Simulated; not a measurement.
The numbers below are computed, except where a source is named.
Q: Ionisation of Cf+, [Rn] 5f10 7s1, to Cf2+, [Rn] 5f10, under several functionals. Scalar-relativistic Kohn-Sham, spin-polarised, spherical densities, point nucleus; open shells are filled with parallel spins first (spin-orbit coupling, left out, can overturn this in heavy ions); a radial shooting solver on a logarithmic mesh with Libxc functionals. The NIST Atomic Spectra Database gives 12.0 eV (semi-empirical). Rank these functionals by the error of their Delta-SCF ionisation energy: OLYP; LDA (Slater exchange, Perdew-Wang correlation); B86b exchange with PBE correlation; PBEsol; RPBE.

A: From best to worst: OLYP 12.282 eV (+0.282); RPBE 12.499 eV (+0.499); PBEsol 12.575 eV (+0.575); B86b exchange with PBE correlation 12.637 eV (+0.637); LDA (Slater exchange, Perdew-Wang correlation) 12.866 eV (+0.866). Open shells are spherical and high-spin; term and fine-structure splittings are not resolved. Spin-orbit splitting is averaged out at the scalar-relativistic level.

Run times: 10 timed runs behind this took 0.5 to 0.55 s of wall time each (median 0.53 s), on one thread (processor not recorded).
